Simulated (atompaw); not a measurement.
Plane-wave convergence, PAW (atompaw) potential for holmium

```
Element                 : holmium (Ho)
Generator               : atompaw 4.2.0.5
Type                    : PAW
Functional              : PBE
Relativity              : non-relativistic
Frozen core             : [Kr] 4d10
Valence charge          : 21
Reference configuration : 4f11 5s2 5p6 5d0 6s2 6p0
Partial waves           : 5s (bound); 6s (bound); 5p (bound); 6p (bound, empty); 5d (bound, empty); 5d channel at 0.3 Ry; 4f (bound); 4f channel at -0.1 Ry
Local potential         : bessel scheme, radius 2.85 bohr
Core correction         : smooth core density matched at 1.95 bohr
Augmentation charge     : sinc compensation charge, radius 2.65 bohr; PAW radius 3.00 bohr; waves and projectors: bloechl
```

The pseudo-atom Hamiltonian at the reference potential is diagonalised in spherical Bessel functions j_l(qr) that vanish at 20 bohr, with q² up to the cutoff. All-electron valence levels (Ry): 5s -3.1558, 6s -0.2589, 5p -1.8290, 6p -0.0977, 5d -0.1295, 4f -0.5281.

How do the lowest levels (Ry) of each channel move with the cutoff, and are there ghosts?

```
cutoff (Ry)     s #1     s #2    s #3     p #1     p #2    p #3     d #1    d #2     f #1    f #2  Σ f·Δε (mRy)
          8  -3.1204  -0.2560  0.0016  -1.7444  -0.0863  0.0474  -0.1197  0.0453  -0.4361  0.0907        1596.6
         10  -3.1437  -0.2581  0.0013  -1.7900  -0.0917  0.0453  -0.1265  0.0445  -0.4798  0.0906         790.6
         15  -3.1548  -0.2588  0.0011  -1.8258  -0.0971  0.0434  -0.1293  0.0443  -0.5161  0.0905         153.4
         18  -3.1557  -0.2589  0.0011  -1.8280  -0.0975  0.0432  -0.1295  0.0443  -0.5209  0.0905          85.0
         25  -3.1558  -0.2589  0.0011  -1.8289  -0.0976  0.0432  -0.1295  0.0443  -0.5266  0.0904          16.2
         30  -3.1558  -0.2589  0.0011  -1.8290  -0.0976  0.0432  -0.1295  0.0442  -0.5277  0.0904           4.4
         40  -3.1558  -0.2589  0.0011  -1.8290  -0.0976  0.0432  -0.1295  0.0441  -0.5281  0.0904           0.3
         45  -3.1558  -0.2589  0.0011  -1.8290  -0.0976  0.0432  -0.1295  0.0441  -0.5281  0.0904           0.1
        400  -3.1558  -0.2589  0.0011  -1.8290  -0.0976  0.0432  -0.1295  0.0441  -0.5281  0.0904           0.0
```

Result: no extra level below or beside the all-electron valence levels (s, p, d, f tested); 10 mRy is reached at 30 Ry and 1 mRy at 35 Ry.

Run time: the atompaw run behind this took 1.2 s (wall time) on one thread (processor not recorded).
